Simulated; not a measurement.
```yaml
crystal:
  periodic: [false, false, false]
  atoms:
    - {symbol: Ti, position_ang: [0.039470, 0.004941, 0.458092]}
    - {symbol: N, position_ang: [0.210226, 0.024867, 2.429017]}
    - {symbol: C, position_ang: [0.315295, 0.036980, 3.635759]}
    - {symbol: S, position_ang: [0.455084, 0.051517, 5.225344]}
    - {symbol: N, position_ang: [1.731907, -0.096984, -0.386140]}
    - {symbol: C, position_ang: [2.700285, 0.873338, 0.093701]}
    - {symbol: C, position_ang: [2.246726, -1.016519, -1.374196]}
    - {symbol: H, position_ang: [3.584068, 0.384200, 0.569430]}
    - {symbol: H, position_ang: [2.242609, 1.536260, 0.860974]}
    - {symbol: H, position_ang: [3.079829, 1.525825, -0.729858]}
    - {symbol: H, position_ang: [1.456367, -1.725941, -1.688219]}
    - {symbol: H, position_ang: [2.607037, -0.480797, -2.286289]}
    - {symbol: H, position_ang: [3.113272, -1.606405, -0.986597]}
    - {symbol: N, position_ang: [-0.815741, 1.568918, -0.182245]}
    - {symbol: C, position_ang: [-2.062765, 1.887002, 0.491101]}
    - {symbol: C, position_ang: [-0.408087, 2.537583, -1.173334]}
    - {symbol: H, position_ang: [-2.012816, 2.865141, 1.027298]}
    - {symbol: H, position_ang: [-2.306485, 1.111179, 1.250423]}
    - {symbol: H, position_ang: [-2.920732, 1.938088, -0.222655]}
    - {symbol: H, position_ang: [0.547551, 2.230369, -1.641283]}
    - {symbol: H, position_ang: [-1.168784, 2.640302, -1.985509]}
    - {symbol: H, position_ang: [-0.271228, 3.555683, -0.732828]}
    - {symbol: N, position_ang: [-0.977658, -1.478067, -0.136269]}
    - {symbol: C, position_ang: [-0.548725, -2.752884, 0.412200]}
    - {symbol: C, position_ang: [-2.147208, -1.553894, -0.980526]}
    - {symbol: H, position_ang: [-1.341236, -3.228452, 1.038583]}
    - {symbol: H, position_ang: [0.343639, -2.618456, 1.062909]}
    - {symbol: H, position_ang: [-0.272182, -3.479812, -0.389734]}
    - {symbol: H, position_ang: [-2.415338, -0.547643, -1.357599]}
    - {symbol: H, position_ang: [-1.974217, -2.215194, -1.864555]}
    - {symbol: H, position_ang: [-3.030200, -1.971135, -0.437003]}
basis:
  gaussian: {orbitals: STO-3G}
hamiltonian: {xc: {name: wB97X-V}}
scf: {lower_state_search: full}
```

```sh
$ dft run in.yaml --threads 2 --pin off --events-out ev --progress --plain --max-ram 31744MiB --backend cuda --devices 0, --max-vram 18GiB
```

Shortened log:

```
Functional definition: wB97X-V
1388 factors; integrals over basis functions are off by at most 7.8e-5 eV
489 factors; integrals over basis functions are off by at most 1.6e-6 eV
mean field evaluation 1: about -46931.5082 eV, gradient 4.3e1 eV
mean field evaluation 2: about -46931.3273 eV, gradient 4.3e1 eV
mean field evaluation 4: about -46937.0503 eV, gradient 3.9e0 eV
mean field evaluation 8: about -46937.1007 eV, gradient 9.5e-2 eV
mean field evaluation 16: about -46937.1008 eV, gradient 2.5e-5 eV
mean field evaluation 32: about -46937.1008 eV, gradient 5.6e-3 eV
mean field evaluation 64: about -46937.3108 eV, gradient 7.1e-1 eV
mean field -46937.10075011 eV, -1724.9066374569 hartree, gradient 2.5e-5 eV, S^2 0.000000; 3 other end points of the search recorded, 0 dependent functions left out
reference -46937.10074799 eV, -1724.9066373789 hartree; 63, 63 occupied and 37, 37 virtual orbitals, 1388 factors
Total energy: -46937.10074799 eV, -1724.9066373789 hartree
```

Run time 3.9 s (2 threads of AMD EPYC 7R13 on a shared host and a share (18 GiB) of an NVIDIA H100 80GB HBM3).
